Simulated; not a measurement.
The numbers below are computed, except where a source is named.
The sulfur ion S4+, configuration [Ne] 3s2 (the NIST ground configuration). Code: a radial shooting solver on a logarithmic mesh with Libxc functionals. Model: scalar-relativistic Kohn-Sham, LDA (Slater exchange, Perdew-Wang correlation), spin-polarised, spherical densities, point nucleus.

Normalised radial functions P(r) = r R(r), r in bohr:

r	1s	2p
0.003946	0.4690	0.0021
0.005016	0.5852	0.0033
0.006326	0.7216	0.0052
0.008042	0.8911	0.0082
0.01014	1.0850	0.0128
0.01289	1.3179	0.0201
0.01626	1.5728	0.0310
0.0205	1.8510	0.0476
0.02607	2.1506	0.0734
0.03287	2.4311	0.1104
0.04179	2.6801	0.1662
0.0527	2.8420	0.2428
0.067	2.8833	0.3518
0.08449	2.7642	0.4911
0.1066	2.4731	0.6648
0.1355	2.0125	0.8746
0.1708	1.4774	1.0888
0.2172	0.9306	1.2895
0.2739	0.5013	1.4208
0.3482	0.2116	1.4468
0.4391	0.0703	1.3404
0.5537	0.0168	1.1130
0.7039	0.0025	0.7994
0.8877	0.0002	0.4934
1.128	0.0000	0.2436
1.423	0.0000	0.0960
1.809	0.0000	0.0265
2.282	0.0000	0.0051
2.877	0.0000	0.0006
3.658	0.0000	0.0000
4.613	0.0000	0.0000

1s: eigenvalue -2459.3 eV, 0 radial nodes, <r> = 0.0971 bohr, 90 % of the charge inside 0.174 bohr. 2p: eigenvalue -216.18 eV, 0 radial nodes, <r> = 0.440 bohr, 90 % of the charge inside 0.733 bohr.

Timing: the run behind this took 0.14 s (wall time) on one thread (processor not recorded).
